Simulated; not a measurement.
Question: Species: the radon ion Rn2+. Configuration: [Hg] 6p4. All-electron calculation, scalar-relativistic Kohn-Sham, LDA (Slater exchange, Perdew-Zunger correlation), spin-polarised, spherical densities, point nucleus; open shells are filled with parallel spins first (spin-orbit coupling, left out, can overturn this in heavy ions). Program: a radial shooting solver on a logarithmic mesh with Libxc functionals. Some entries of the table are withheld. Estimate them.

orbital,occ.,eigenvalue (hartree),<r> (bohr),<1/r> (bohr^-1)
1s up,1,-3623.394,0.01504,109.4
1s down,1,-3623.392,0.01504,109.4
2s up,1,-660.4547,0.06325,25.73
2s down,1,-660.4536,0.06325,25.73
2p up,3,-560.1290,0.05801,22.17
2p down,3,-560.1275,0.05801,22.17
3s up,1,-162.5207,0.1632,9.518
3s down,1,-162.5195,0.1632,9.518
3p up,3,-134.1687,0.1660,8.502
3p down,3,-134.1673,0.1660,8.502
3d up,5,-107.0242,0.1506,7.948
3d down,5,-107.0230,0.1506,7.948
4s up,1,-39.27616,0.3568,4.126
4s down,1,-39.27422,0.3568,4.126
4p up,3,-29.99530,0.3819,3.678
4p down,3,-29.99321,0.3819,3.678
4d up,5,-19.81592,0.3990,3.317
4d down,5,-19.81364,0.3990,3.317
4f up,7,-8.71287,0.4072,2.951
4f down,7,-8.71042,0.4071,2.951
5s up,1,-8.15270,0.7679,1.796
5s down,1,-8.14755,0.7678,1.796
5p up,3,-5.43273,0.8702,1.547
5p down,3,-5.42689,0.8697,1.547
5d up,5,-2.43697,1.075,1.223
5d down,5,-2.42591,1.071,1.227
6s up,1,-1.51906,1.805,(1)
6s down,1,-1.48029,1.799,(2)
6p up,3,-0.94503,2.237,0.5687
6p down,1,-0.90275,2.248,0.5671
7s up,0,(3),4.090,0.3114
7s down,0,(4),4.175,0.3035
5f up,0,-0.24095,(5),0.4200
5f down,0,-0.21530,(6),0.3878

Answer: 
(1) 6s up <1/r> (bohr^-1): 0.7174
(2) 6s down <1/r> (bohr^-1): 0.7213
(3) 7s up eigenvalue (hartree): -0.43723
(4) 7s down eigenvalue (hartree): -0.42265
(5) 5f up <r> (bohr): 3.234
(6) 5f down <r> (bohr): 3.574

Timing: the calculation behind this took 0.27 s on one thread (processor not recorded).
